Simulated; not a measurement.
Values are calculated unless marked as measured or tabulated.
Am94+, configuration 1s1 (the NIST ground configuration).

Level of theory: scalar-relativistic Kohn-Sham, BLYP, spin-polarised, spherical densities, finite nucleus; open shells are filled with parallel spins first (spin-orbit coupling, left out, can overturn this in heavy ions); Fermi nuclear charge, rms radius 5.9048 fm (a radial shooting solver on a logarithmic mesh with Libxc functionals).

Energy parts (hartree):
part                       energy
total                  -5235.6917
kinetic                 7211.5278
electron-nucleus      -12446.4905
Hartree                   37.3655
exchange-correlation     -38.0945

Orbitals (lengths in bohr, moments of r in powers of bohr; <r^-3> diverges for s and p1/2):
orbital  occ.  eigenvalue (hartree)  <r^-3>      <r^4>  <1/r>
1s up       1             -5208.281       -  1.572e-07  131.1

The highest occupied level is 1s up at -141725 eV. The electron density at the nucleus is 3.693e+06 e/bohr^3 (large components only). Summed over all electrons, <r^2> = 0.0002338 bohr^2, which gives a Langevin (diamagnetic) susceptibility term of -0.000185 x 10^-6 cm^3/mol. The density falls to 0.001 e/bohr^3 at r = 0.10 bohr. Spin moment in Bohr magnetons: 1.

Run time: the calculation behind this needed 0.03 s of wall time on one thread (processor not recorded).
